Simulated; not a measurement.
A set of 12 reactions (group exchange), with CCSD(T)/CBS values in kJ/mol:

```json
{"reaction": "`FCN[SiH2]Cl` + SiH₄ → `FCN[SiH2][SiH3]` + HCl", "ΔE": "110.6"}
{"reaction": "`CCCC(C)(C)C` + `CCO` → `CCCCCO` + `CC(C)C`", "ΔE": "8.1"}
{"reaction": "`CC[SiH]1[AlH][SiH2]1` + `C=CF` → `F[SiH]1[AlH][SiH2]1` + `C=CCC`", "ΔE": "-182.3"}
{"reaction": "`[OH][In]([SH])[O][SiH3]` + `CC(C)N` → `[NH2][In]([OH])[SH]` + `CC(C)O[SiH3]`", "ΔE": "45.4"}
{"reaction": "`O[SiH](S)S` + CH₄ → `C[SiH](S)S` + H₂O", "ΔE": "96.5"}
{"reaction": "`C[Te]C(C)=N` + `N[SiH2]F` → `C[Te][SiH](N)F` + `CC=N`", "ΔE": "-65.6"}
{"reaction": "`CO[SiH](O)[SiH3]` + `CO[SiH](C)Cl` → `CO[Si@H](O)C[Si@@H](Cl)OC` + SiH₄", "ΔE": "-30.2"}
{"reaction": "`CB[Se]CF` + SiH₄ → `FC[Se][SiH3]` + `BC`", "ΔE": "39.9"}
{"reaction": "`[GaH2][SeH]` + `O=CC[SiH3]` → `O=CC([SiH3])[SeH]` + `[GaH3]`", "ΔE": "163.3"}
{"reaction": "`C[BH][GeH2][CH3]` + `CB(S)O[SiH3]` → `CCB(S)O[SiH3]` + `C[BH][GeH3]`", "ΔE": "34.0"}
{"reaction": "`N#CC[SiH3]` + `F[CH]1[O][GeH2]1` → `[SiH3][CH]1[O][GeH2]1` + `N#CCF`", "ΔE": "52.9"}
{"reaction": "`C[O][In]([CH3])[O]C` + `CCC` → `C[O][In]([CH3])[CH](C)C` + CH₃OH", "ΔE": "57.7"}
```

Program: an electronic-structure code. Geometries: PBE0-D4/def2-TZVP. ΔE: electronic, gas phase. CCSD(T)/CBS adds triple-zeta CCSD(T) − MP2 to the extrapolated MP2 energy (def2 sets, frozen cores). This one scheme is used for every species. Functionals use def2-TZVPP. Elements past krypton have def2 core potentials. For Ga, Ge, In, Se, Te outer-core shells are correlated without core-valence functions, which leaves a few kJ/mol of doubt a bond. Scalar relativity is left out up to krypton. One conformer a species, not always the lowest. Close contacts that the SMILES don't draw, and that count in the energies: H···Al 1.93 Å in `F[SiH]1[AlH][SiH2]1`.

**Question.** Give the mean, mean absolute and largest difference (level minus CCSD(T)/CBS, kJ/mol) for: PBE-D4, B2PLYP, PBE, PBE0, HF/def2-TZVPP, MP2/def2-TZVPP, SCS-MP2/def2-TZVPP, CCSD/def2-TZVPP, CCSD(T)/def2-TZVPP, HF/def2-QZVPP, MP2/def2-QZVPP, HF/CBS(def2), MP2/CBS(def2), CCSD/CBS(def2). (Best estimate.)

**Answer.** The calculation gave: 
```tsv
level	mean	mean absolute	largest
PBE-D4	0.8	8.1	18.8
B2PLYP	2.9	4.5	8.8
PBE	2.2	7.9	19.8
PBE0	1.3	6.3	14.7
HF/def2-TZVPP	4.4	12.4	25.5
MP2/def2-TZVPP	0.3	4.1	-8.1
SCS-MP2/def2-TZVPP	0.9	2.9	8.3
CCSD/def2-TZVPP	0.5	2.1	7.0
CCSD(T)/def2-TZVPP	0.6	2.3	6.5
HF/def2-QZVPP	4.3	12.3	26.5
MP2/def2-QZVPP	-0.1	4.0	9.3
HF/CBS(def2)	4.3	12.3	26.6
MP2/CBS(def2)	-0.3	3.9	10.2
CCSD/CBS(def2)	0.0	1.9	4.6
```

The largest T1 diagnostic in the set is 0.016, for `[OH][In]([SH])[O][SiH3]` (customary mark 0.02).

CCSD(T)/CBS is a level of theory with its own doubt, and the functionals carry their triple-zeta basis error, so these figures describe this set and don't rank the functionals.

Wall times of runs on species here (2 to 23 atoms): PBE0-D4/def2-TZVPP single point (46 runs), 0.2 to 19 s each on 2 to 4 threads, plus one NVIDIA H100 GPU for 6 of the runs; CCSD(T)/def2-QZVPP single point (7 runs), 0.95 to 87 s each on 2 threads, plus one NVIDIA H100 GPU for one of the runs; PBE0-D4/def2-TZVP relaxation (46 runs), 0.65 s to 2.4 min each on 2 to 4 threads, plus one NVIDIA H100 GPU for 7 of the runs; PBE0-D4/def2-TZVP vibrational analysis (33 runs), 0.8 s to 6 min each on 2 to 4 threads, plus one NVIDIA H100 GPU for one of the runs. They ran on various AMD EPYC, Arm Neoverse and Intel Xeon processors (where recorded). Some hosts and some GPUs were shared with other jobs. The program was a development build.
